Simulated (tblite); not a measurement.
C5H6ClF2O (doublet state).
Atom-mapped SMILES: `[O:1]/[CH:2]=[C:3](/[CH2:4][Cl:5])[CH2:6][CH:7]([F:8])[F:9]` (hydrogens: H10 on C2; H11, H12 on C4; H13, H14 on C6; H15 on C7)
Bond orders are those of one Lewis drawing.

Computed with GFN2-xTB (tblite), gas phase: L-BFGS steps from a force-field or distance-geometry start until the largest atomic force falls under 0.01 eV/Å.

Step 15: E = -864.5973 eV
```
atom  x, y, z in Å  |  force x, y, z in eV/Å
O1      0.2802    2.1397   -0.8790    0.000   0.014  -0.030
C2     -0.6346    1.5304   -0.3507   -0.053  -0.121  -0.021
C3     -0.5812    0.1793    0.1218   -0.028   0.065  -0.055
C4     -1.8072   -0.4583    0.6322   -0.017  -0.028   0.054
Cl5    -2.3349   -1.8265   -0.4558    0.041   0.100  -0.006
C6      0.6314   -0.6745    0.0413    0.056  -0.027  -0.027
C7      1.9338    0.0029   -0.3685    0.109   0.029   0.003
F8      2.3130    0.9143    0.5500    0.007   0.013   0.054
F9      2.9211   -0.9372   -0.3750   -0.060  -0.036  -0.008
H10    -1.6231    2.0100   -0.2160    0.045  -0.013  -0.007
H11    -2.6489    0.2313    0.6843    0.031  -0.010  -0.011
H12    -1.6483   -0.9384    1.5978    0.001  -0.008   0.050
H13     0.4477   -1.4953   -0.6619    0.007  -0.047  -0.040
H14     0.8173   -1.1489    1.0139   -0.062   0.004   0.035
H15     1.9293    0.4789   -1.3565   -0.076   0.065   0.007
```

Step 16: E = -864.5991 eV
```
atom  x, y, z in Å  |  force x, y, z in eV/Å
O1      0.2782    2.1347   -0.8871   -0.026  -0.012  -0.010
C2     -0.6353    1.5265   -0.3539   -0.052  -0.090  -0.017
C3     -0.5830    0.1778    0.1234    0.012   0.029  -0.061
C4     -1.8110   -0.4606    0.6338    0.058   0.041   0.059
Cl5    -2.3364   -1.8226   -0.4564    0.023   0.071  -0.022
C6      0.6321   -0.6745    0.0423    0.043   0.001  -0.033
C7      1.9357    0.0056   -0.3677    0.066   0.007   0.014
F8      2.3197    0.9107    0.5555   -0.014   0.012   0.043
F9      2.9190   -0.9376   -0.3792   -0.038  -0.044  -0.019
H10    -1.6227    2.0069   -0.2155    0.039   0.001  -0.017
H11    -2.6482    0.2350    0.6847    0.024  -0.037   0.004
H12    -1.6496   -0.9400    1.6000   -0.018   0.001   0.036
H13     0.4473   -1.4934   -0.6643    0.027  -0.031  -0.005
H14     0.8186   -1.1482    1.0163   -0.063   0.005  -0.007
H15     1.9314    0.4876   -1.3538   -0.082   0.045   0.036
```

Step 17: E = -864.6006 eV
```
atom  x, y, z in Å  |  force x, y, z in eV/Å
O1      0.2761    2.1305   -0.8933   -0.042  -0.033   0.000
C2     -0.6366    1.5222   -0.3572   -0.029  -0.028  -0.026
C3     -0.5841    0.1765    0.1235    0.044  -0.025  -0.048
C4     -1.8128   -0.4618    0.6362    0.106   0.081   0.050
Cl5    -2.3368   -1.8179   -0.4574    0.009   0.041  -0.035
C6      0.6333   -0.6745    0.0425    0.016   0.020  -0.028
C7      1.9381    0.0080   -0.3669   -0.001  -0.013   0.023
F8      2.3246    0.9082    0.5605   -0.022  -0.001   0.028
F9      2.9168   -0.9390   -0.3826   -0.007  -0.038  -0.028
H10    -1.6217    2.0044   -0.2154    0.014   0.010  -0.022
H11    -2.6472    0.2373    0.6851    0.015  -0.046   0.019
H12    -1.6508   -0.9412    1.6025   -0.025   0.007   0.026
H13     0.4475   -1.4927   -0.6664    0.048  -0.010   0.023
H14     0.8180   -1.1474    1.0181   -0.057   0.007  -0.042
H15     1.9313    0.4953   -1.3511   -0.070   0.027   0.060
```

Step 18: E = -864.6023 eV
```
atom  x, y, z in Å  |  force x, y, z in eV/Å
O1      0.2730    2.1254   -0.9004   -0.042  -0.041  -0.003
C2     -0.6386    1.5170   -0.3612    0.005   0.045  -0.038
C3     -0.5844    0.1748    0.1227    0.061  -0.068  -0.023
C4     -1.8128   -0.4617    0.6397    0.118   0.083   0.028
Cl5    -2.3372   -1.8119   -0.4590    0.001   0.017  -0.040
C6      0.6350   -0.6742    0.0422   -0.016   0.027  -0.014
C7      1.9409    0.0102   -0.3654   -0.066  -0.029   0.028
F8      2.3295    0.9054    0.5667   -0.024  -0.023   0.010
F9      2.9141   -0.9412   -0.3871    0.022  -0.018  -0.035
H10    -1.6205    2.0021   -0.2158   -0.021   0.015  -0.022
H11    -2.6459    0.2388    0.6859    0.009  -0.039   0.037
H12    -1.6527   -0.9424    1.6058   -0.021   0.012   0.017
H13     0.4488   -1.4921   -0.6682    0.067   0.007   0.041
H14     0.8164   -1.1465    1.0191   -0.044   0.004  -0.063
H15     1.9298    0.5043   -1.3469   -0.048   0.008   0.077
```

Question: Estimate the geometry and energy of step 19. (The exact step hangs on the optimiser's Hessian estimate; all steps are aligned on step 18, rigid shifts and turns removed.)

Answer: E = -864.6041 eV, largest force 0.113 eV/Å
```
atom  x, y, z in Å  |  force x, y, z in eV/Å
O1      0.2687    2.1187   -0.9096   -0.025  -0.030  -0.018
C2     -0.6412    1.5112   -0.3664    0.032   0.100  -0.043
C3     -0.5838    0.1724    0.1217    0.054  -0.069   0.004
C4     -1.8108   -0.4602    0.6445    0.085   0.046  -0.002
Cl5    -2.3384   -1.8048   -0.4616    0.001   0.004  -0.033
C6      0.6370   -0.6734    0.0417   -0.039   0.019   0.003
C7      1.9433    0.0123   -0.3631   -0.100  -0.037   0.027
F8      2.3352    0.9012    0.5744   -0.026  -0.046  -0.001
F9      2.9114   -0.9439   -0.3934    0.040   0.012  -0.039
H10    -1.6196    1.9998   -0.2167   -0.056   0.014  -0.021
H11    -2.6441    0.2398    0.6874    0.010  -0.020   0.053
H12    -1.6557   -0.9439    1.6098   -0.004   0.016   0.008
H13     0.4515   -1.4910   -0.6695    0.080   0.010   0.042
H14     0.8145   -1.1455    1.0191   -0.028  -0.008  -0.059
H15     1.9275    0.5152   -1.3403   -0.025  -0.010   0.079
```

The energy changes by -0.0018 eV. The first-order estimate −F·Δx gives -0.0025 eV and the mean of the old and new forces, exact on a quadratic surface, -0.0018 eV. The step makes an angle of 70° with the force vector and moves no atom by more than 0.013 Å.

What follows is the cost of the whole relaxation. On one thread, Arm Neoverse V1 (aarch64), no GPU, shared host, this took 0.99 s.
